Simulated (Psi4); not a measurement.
AuCl, charge -1, doublet, at the geometry of the source list (the multiplicity is a formal guess) (core potentials on Au) (a gas-phase anion, which may not be bound at this level).

Here is a job for Psi4.
```
memory 2 GB

molecule mol {
-1 2
  Au   -0.684900   -0.604800   -0.643200
  Cl    0.684900    0.604800    0.643200
}

set basis def2-svp
set reference uks

energy('tpss')
print_variables()
```

Problem. Give the number of basis functions at the level TPSS/def2-SVP (Psi4 1.11).

Solution. 50

Problem. Predict the <S^2> from TPSS/def2-SVP.

Solution. 0.752

Problem. Estimate the nuclear repulsion energy that TPSS/def2-SVP returns for this input.

Solution. 76.4832 Eh

Problem. What total energy does TPSS/def2-SVP give?

Solution. -595.8442 Eh

A gas-phase anion may not be bound at this level; its values then depend on the basis.

These values belong to the state on which the SCF converged, which isn't shown to be the lowest.

Problem. Roughly what does it cost on one core?

Solution. roughly 11 core-seconds.
